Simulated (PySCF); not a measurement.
**Po⁶⁵⁺: ionisation energy**

Po⁶⁵⁺ [Ar] 3d1 (2D) → Po⁶⁶⁺ [Ar] (1S), as a difference of total energies. Calculation: PySCF 2.14, in an even-tempered Gaussian basis (17 s from 19 bohr⁻², ratio 2.5; 13 p from 25 bohr⁻², ratio 2.5; 7 d from 25 bohr⁻², ratio 2.5; 4 f from 86 bohr⁻², ratio 2.7; 3 g from 130 bohr⁻², ratio 2.7); the spin-free X2C one-electron Hamiltonian (Gaussian nucleus). Correlated levels: outer shells: [Ne] frozen; virtual orbitals above 40 to 60 times the deepest correlated orbital energy dropped. The calculations carry no spin-orbit coupling.

```tsv
method	ionisation energy (eV)
UHF	7272.8
LDA	7272.7
PBE	7274.8
PBE0	7274.7
r2SCAN	7275.8
B97-3	7274.4
r2SCANh	7275.7
MP2 (outer shells)	7272.4
SCS-MP2 (outer shells)	7272.4
```

A first-order spin-orbit estimate (lowest level to lowest level, LS coupling) adds 83.139 eV.

Breit and QED terms and the two-electron picture change are absent.

First order in ζ underestimates the shift of j = l − 1/2 levels at high Z.

For comparison: 7350 ± 30 eV (theoretical estimate listed by NIST; NIST Atomic Spectra Database, ionization energies).
